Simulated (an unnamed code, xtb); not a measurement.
One start relaxed at several levels (xtb for GFN2-xTB, else the unnamed code in def2-TZVP; correlated levels with the program's default frozen cores; the unnamed code runs restricted): CH6GaN (intended: SMILES C[NH][GaH2]), every atom displaced at random, sigma 0.30 A.

```xyz
9

C     -0.8179    -1.2968     0.9091
N      0.6275    -0.1018     0.3443
Ga    -0.0066    -0.1008    -1.0662
H      0.1891    -1.5471     0.9449
H     -1.2968    -0.4658     0.7911
H     -0.0513    -0.2996     1.4523
H      1.8616    -0.0236    -0.1921
H      0.8630     1.5752    -2.5219
H     -1.3685     2.2602    -0.6614
```
Charge 0, spin multiplicity 1.

MP2 started from a stationary point reached with PBE0/def2-TZVP. Bonds are judged by distance (1.2 times the sum of covalent radii, 1.32 for bridging hydrogen, 1.5 where pieces are held stiffly; atoms across a flat four-ring of two O, N, S or halogen bridges, and doubly bridged s-block atoms, are not joined).

| level | first stationary point | lowering from it (kcal/mol) | final structure | point group | C–Ga bonds (Å) | C–N bonds (Å) | Ga–N bonds (Å) | lowest mode (cm⁻¹) | rough cost (core-s, shared machine) |
|---|---|---|---|---|---|---|---|---|---|
| GFN2-xTB | minimum | 0.0 | same bonds | Cs | - | 1.462 | 1.811 | 152 | - |
| PBE | minimum | 0.0 | lost C–H; formed C–Ga, N–H (bonds: 1 C–Ga, 2 C–H, 1 C–N, 2 Ga–H, 1 Ga–N, 2 H–N) | Cs | 1.990 | 1.513 | 2.182 | 180 | 300 |
| PBE0 | minimum | 0.0 | lost C–H; formed C–Ga, N–H (bonds: 1 C–Ga, 2 C–H, 1 C–N, 2 Ga–H, 1 Ga–N, 2 H–N) | Cs | 1.973 | 1.504 | 2.150 | 190 | 400 |
| MP2 | minimum | 0.0 | lost C–H; formed C–Ga, N–H (bonds: 1 C–Ga, 2 C–H, 1 C–N, 2 Ga–H, 1 Ga–N, 2 H–N) | Cs | (withheld) | (withheld) | (withheld) | (withheld) | 700 (from a pre-relaxed start) |

Q: Estimate the withheld MP2 entries.

A: 
- MP2, C–Ga bonds (Å): 1.970
- MP2, C–N bonds (Å): 1.519
- MP2, Ga–N bonds (Å): 2.125
- MP2, lowest mode (cm⁻¹): 208

GFN2-xTB: Another start of this set ends 1.60 kcal/mol lower at this level ([CH3][GaH][NH2]; C1).
PBE: Another start of this set ends 31.2 kcal/mol lower at this level ([CH3][GaH][NH2]; Cs).
PBE0: Another start of this set ends 31.6 kcal/mol lower at this level ([CH3][GaH][NH2]; Cs).
MP2: Another start of this set ends 34.5 kcal/mol lower at this level ([CH3][GaH][NH2]; Cs).
